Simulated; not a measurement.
A nudged elastic band was laid between two geometries of CH8BGeNO (13 atoms, charge 0, multiplicity 1).

Theory: RKS revPBE-D4/def2-SVP.

| Item | Value |
| --- | --- |
| movable images | 5 |
| climbing image | yes |
| spring | 5.0 eV/Å² |
| optimiser | quadratic models (default) |
| start path | IDPP |
| force threshold | 0.05 eV/Å |
| iteration limit | 60 |
| end points | relaxed |

Image 0:

```xyz
13
Properties=species:S:1:pos:R:3
B -1.679 2.014 0.214
N -0.712 1.170 0.781
C 0.286 0.402 0.075
O -0.024 -0.980 0.189
Ge 1.142 -2.192 -0.498
H -2.478 2.568 0.947
H -1.675 2.178 -0.994
H -0.717 0.987 1.789
H 0.284 0.743 -0.986
H 1.299 0.610 0.503
H 1.275 -1.965 -2.032
H 0.495 -3.555 -0.167
H 2.525 -2.015 0.195
```

Image 6:

```xyz
13
Properties=species:S:1:pos:R:3
B -1.683 2.012 0.223
N -0.709 1.170 0.782
C 0.285 0.404 0.068
O -0.025 -0.978 0.179
Ge 1.143 -2.192 -0.501
H -1.688 2.179 -0.983
H -2.477 2.561 0.964
H -0.707 0.985 1.789
H 0.278 0.749 -0.992
H 1.301 0.611 0.492
H 1.285 -1.968 -2.034
H 0.493 -3.553 -0.168
H 2.524 -2.013 0.197
```

Question: Which bonds break or form, and what moves?

Answer: No bond is made or broken. The dihedral H7–B1–N2–C3 goes from -3 to 178°. The two ends are copies of one structure, up to a mirror image or an exchange of like atoms.

Question: What energy profile does the band end with?

Answer: It converged. The highest image is number 3 of 0 to 6, 33.3 kcal/mol above the ends, which have the same energy within 2 meV. A vibrational analysis at the climbing image gives one clearly imaginary mode, 755i cm⁻¹: a first-order saddle point.

| image | path coordinate (Å) | energy (kcal/mol) | dihedral H7–B1–N2–C3 (°) |
| --- | --- | --- | --- |
| 0 | 0.00 | 0.0 | -3 |
| 1 | 0.98 | 2.8 | -27 |
| 2 | 1.95 | 17.7 | -73 |
| 3 | 2.93 | 33.3 | -121 |
| 4 | 4.03 | 10.0 | -153 |
| 5 | 5.13 | 0.6 | 177 |
| 6 | 6.23 | 0.0 | 178 |

Question: What is the geometry of the highest image?

Answer: 
```xyz
13
Properties=species:S:1:pos:R:3
B -1.498 1.931 0.124
N -0.143 1.631 0.636
C 0.569 0.530 0.029
O -0.079 -0.726 0.276
Ge 0.672 -2.253 -0.353
H -2.408 1.113 0.155
H -1.724 3.041 -0.342
H -0.205 1.441 1.650
H 0.650 0.723 -1.068
H 1.609 0.509 0.437
H 0.729 -2.206 -1.910
H -0.265 -3.372 0.155
H 2.112 -2.396 0.227
```

Question: What are the harmonic wavenumbers there?

Answer: 755i, 39, 92, 135, 170, 212, 362, 521, 601, 613, 724, 809, 830, 854, 925, 951, 970, 977, 1108, 1172, 1218, 1236, 1367, 1379, 1455, 2049, 2055, 2118, 2449, 2532, 2894, 2936, 3390 cm⁻¹.

Time of the run: 3.8 min on 2 threads of Arm Neoverse V1 (shared host), peak memory 0.17 GiB.
